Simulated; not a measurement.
Species: Ts I. Configuration: [Rn] 5f14 6d10 7s2 7p5 (a chosen configuration; the ground configuration is not known). All-electron calculation, scalar-relativistic Kohn-Sham, LDA (Slater exchange, Perdew-Zunger correlation), spin-unpolarised, spherical densities, point nucleus. Program: a radial shooting solver on a logarithmic mesh with Libxc functionals.

Normalised radial functions P(r) = r R(r), r in bohr:

| r | 6s | 7s |
|---|---|---|
| 0.0005919 | 0.1601 | 0.0668 |
| 0.0008086 | 0.1806 | 0.0754 |
| 0.001114 | 0.2010 | 0.0839 |
| 0.001533 | 0.2180 | 0.0910 |
| 0.002095 | 0.2276 | 0.0950 |
| 0.002885 | 0.2245 | 0.0937 |
| 0.003973 | 0.2004 | 0.0836 |
| 0.005428 | 0.1482 | 0.0618 |
| 0.007475 | 0.0587 | 0.0244 |
| 0.01029 | -0.0657 | -0.0275 |
| 0.01406 | -0.2000 | -0.0836 |
| 0.01937 | -0.3003 | -0.1254 |
| 0.02646 | -0.2857 | -0.1191 |
| 0.03644 | -0.0919 | -0.0379 |
| 0.05018 | 0.2324 | 0.0975 |
| 0.06855 | 0.4320 | 0.1800 |
| 0.0944 | 0.2017 | 0.0820 |
| 0.13 | -0.3767 | -0.1596 |
| 0.1776 | -0.5471 | -0.2236 |
| 0.2446 | 0.1739 | 0.0864 |
| 0.3368 | 0.8155 | 0.3306 |
| 0.4601 | 0.1396 | -0.0071 |
| 0.6337 | -1.1017 | -0.4655 |
| 0.8727 | -1.3024 | -0.1948 |
| 1.192 | -0.6659 | 0.5318 |
| 1.642 | -0.1613 | 0.8901 |
| 2.261 | -0.0173 | 0.6619 |
| 3.089 | -0.0008 | 0.2913 |
| 4.254 | 0.0000 | 0.0724 |
| 5.858 | 0.0000 | 0.0091 |
| 8.003 | 0.0000 | 0.0005 |

6s: eigenvalue -210.56 eV, 5 radial nodes at r = 0.00877, 0.0401, 0.106, 0.231, 0.476 bohr, <r> = 0.815 bohr, 90 % of the charge inside 1.14 bohr. 7s: eigenvalue -25.501 eV, 6 radial nodes at r = 0.00877, 0.0401, 0.106, 0.228, 0.458, 0.952 bohr, <r> = 1.85 bohr, 90 % of the charge inside 2.64 bohr.

Timing: the calculation behind this needed 0.28 s of wall time on one thread (processor not recorded).
